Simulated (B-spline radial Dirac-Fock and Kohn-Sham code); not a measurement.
# Core and valence levels of Th⁴⁰⁺

System: the Th⁴⁰⁺ ion in the configuration [Kr] 4d10 4f4; nuclear rms radius 5.7848 fm (A = 232).

Level of theory: ΔSCF Dirac-Fock with Breit, self-energy and vacuum polarisation, finite nucleus, configuration average; a B-spline atomic structure program. No correlation. Energies are counted from the vacuum level.

All terms are in eV, carry their sign (relaxation lowers the binding energy) and add up to the binding energy; ⟨r⟩ is the mean radius of the orbital in the initial state.

```
subshell  −ε (Koopmans)  relaxation    Breit  self-energy  vacuum polarisation  binding energy  ⟨r⟩ (bohr)
       K       112058.1      -76.93  -444.98      -312.43                75.55        111299.3       0.014
      L1        22259.5      -36.46   -55.43       -50.32                11.68         22128.9       0.058
      L2        21480.4      -41.99   -91.17        -3.90                 1.25         21344.6       0.048
      L3        18043.1      -36.48   -50.05        -4.59                -0.35         17951.6       0.057
      M1         6848.4      -12.99   -11.51       -11.96                 2.75          6814.7       0.151
      M2         6498.0      -14.24   -18.95        -1.25                 0.33          6463.9       0.142
      M3         5693.3      -12.03    -9.97        -1.25                -0.10          5670.0       0.160
      M4         5141.5      -14.80    -8.55         0.73                -0.12          5118.7       0.138
      M5         4977.7      -14.00    -5.82         0.31                -0.11          4958.0       0.143
      N1         2818.1       -2.47    -3.32        -3.53                 0.81          2809.6       0.317
      N2         2658.9       -2.62    -5.34        -0.36                 0.10          2650.7       0.314
      N3         2422.2       -2.08    -2.70        -0.37                -0.03          2417.0       0.342
      N4         2167.1       -2.34    -2.16         0.20                -0.03          2162.8       0.334
      N5         2120.5       -2.14    -1.39         0.08                -0.03          2117.0       0.342
    N6,7         1816.1       -2.62    -0.31         0.15                -0.02          1813.3       0.319
```

For the deepest level, K (1s), the Breit terms make up -0.400 % of the binding energy, QED -0.213 % and orbital relaxation -0.069 %.

Spin-orbit splittings: 2p 3393.0 eV, 3p 793.9 eV, 3d 160.7 eV, 4p 233.7 eV, 4d 45.76 eV.

Going to the tabulated ground configuration of the next ion removes an electron from N6,7 (4f), computed at 1813.3 eV. NIST lists 1830 ± 90 eV as the ionisation energy of this species (theoretical), +16.70 eV from the computed value, within the stated uncertainty.
